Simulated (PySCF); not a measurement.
Aza analogues, biphenyl 2N. Gas-phase values, no solvent. One relaxed conformer stands for each flexible species; it need not be the lowest. Strings in code marks are SMILES.

These are PySCF with PBE-D3(BJ)/def2-TZVP // B3LYP-D3(BJ)/def2-SVP values and carry that method's errors. Excitations are Tamm–Dancoff values on a coarser integration grid. The basis has no diffuse functions, so Rydberg states are missing or too high.

```csv
species,LUMO (eV),HOMO–LUMO gap (eV),S1 excitation (TDA) (eV)
`c1ccc(-c2ccccc2)cc1` (C–C–C–C torsion 37°),-1.82,3.87,4.50
`c1ccc(-c2ccncc2)nc1` (N–C–C–C torsion 1°),-2.63,3.17,3.31
`c1cc(-c2ccncc2)ccn1` (C–C–C–C torsion 34°),-2.71,3.34,3.49
`c1cncc(-c2cccnc2)c1` (C–C–C–C torsion 37°),-2.35,3.50,3.55
`c1ccc(-c2cncnc2)cc1` (C–C–C–C torsion 37°),-2.37,3.41,3.48
`c1c(cccc1)-c1ncccn1` (C–C–C–N torsion 180°),-2.42,3.27,3.34
```
